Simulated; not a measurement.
Isomers of C3H6Se, relaxed with PBE0-D4/def2-TZVP; electronic energies, one conformer each and not always the lowest. Functionals use def2-TZVPP; CBS adds triple-zeta CCSD(T) − MP2 to the MP2 limit of def2-TZVPP and def2-QZVPP.

Outer-core shells of Se are correlated without core-valence functions. Scalar relativity is left out up to krypton. Spin–orbit coupling is left out.

Order them by energy at frozen-core CCSD(T)/CBS, lowest first. (An estimate is asked.)
A. `C1C[Se]C1`
B. `CC(C)=[Se]`
C. `C=C(C)[SeH]`

B (0.0 kcal/mol), A (2.7 kcal/mol), C (4.3 kcal/mol).

How do PBE-D4, ωB97M-V, B2PLYP, PBE0-D4 place them (kcal/mol, against `CC(C)=[Se]`)? (An estimate is asked.)

The program gave:
| isomer | PBE-D4 | ωB97M-V | B2PLYP | PBE0-D4 |
| --- | --- | --- | --- | --- |
| `C=C(C)[SeH]` | 4.0 | 2.7 | 4.3 | 3.6 |
| `C1C[Se]C1` | 2.5 | 0.9 | 4.4 | 0.2 |

Wall-clock times of runs on species here: CCSD(T)/def2-TZVPP single point (3 runs), 95 s to 2.2 min each. They ran on 4 threads of Arm Neoverse V1 or Arm Neoverse V2. Shared hosts; development build.
